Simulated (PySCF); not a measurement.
# Telling isomers of C$_{5}$H$_{10}$O$_{3}$ apart by NMR

Non-relativistic, gas phase, equivalent nuclei averaged, one computed conformer. Shieldings: GIAO PBE0/pcSseg-1; GFN2-xTB geometry; PySCF 2.14.

Chemical shifts δ = σref − σ; $^{1}$H and $^{13}$C vs TMS, all at this level. Where no couplings were computed, multiplicities follow the n + 1 count of equivalent neighbours, and m marks all less simple cases (inequivalent or close neighbours, rings, F or P nearby). Shifts are as computed. Against solution values, carbons near 30 ppm lie about +3 ppm off and those near 130 ppm about +5 ppm (rms about the fit 2.1 ppm; single classes can miss by 10 ppm). Of 1328 compounds with measured shifts, 309 miss one by over three times the rms of a fit or turn the order of signals round; such compounds aren't used in these exercises. Signals without a measured value on file couldn't be tested in this way; 1H shifts scatter by 0.2 ppm about their fit, and single ones miss by 0.5 ppm.

(1) Tabulate the signals of `COCCC(=O)OC`, `COCOCC(C)=O` and their relative energies.

(2) What is the quickest way to tell COCCC(=O)OC from COCOCC(C)=O?

Answers

(1) 
```tsv
SMILES	carbon types	δC	δH	E rel. (kcal/mol)
COCCC(=O)OC	1×C 2×CH2 2×CH3	178.8, 72.9, 61.6, 53.6, 37.5	3.85 (s, 3H), 3.61 (t, 2H), 3.56 (s, 3H), 2.68 (t, 2H)	0.0
COCOCC(C)=O	1×C 2×CH2 2×CH3	214.8, 98.7, 75.5, 56.5, 22.7	4.96 (s, 2H), 4.07 (s, 2H), 3.52 (s, 3H), 2.31 (s, 3H)	15.8
```

Energies are electronic energies at PBE0/pcSseg-1 on these geometries, without zero-point or thermal terms, each for the one conformer computed, which needn't be the lowest.

(2) Both give the same number of carbon signals, with the same numbers of each carbon type, so the positions decide. The first has an sp3 CH2 α to a carbonyl at 37.5 ppm, the second a ketone carbonyl carbon (C) at 214.8 ppm. Their most deshielded carbons lie at 178.8 and 214.8 ppm. In the proton spectra the most deshielded non-exchanging signals are 3.85 (s, 3H) and 4.96 (s, 2H).

Time and hardware: of two timed runs behind this (PBE0/pcSseg-1 NMR shielding; inputs of 18 atoms), the shorter took 41 s of wall time and the longer 43 s, on one thread of Arm Neoverse N1. The hosts were shared, so the times are rough.
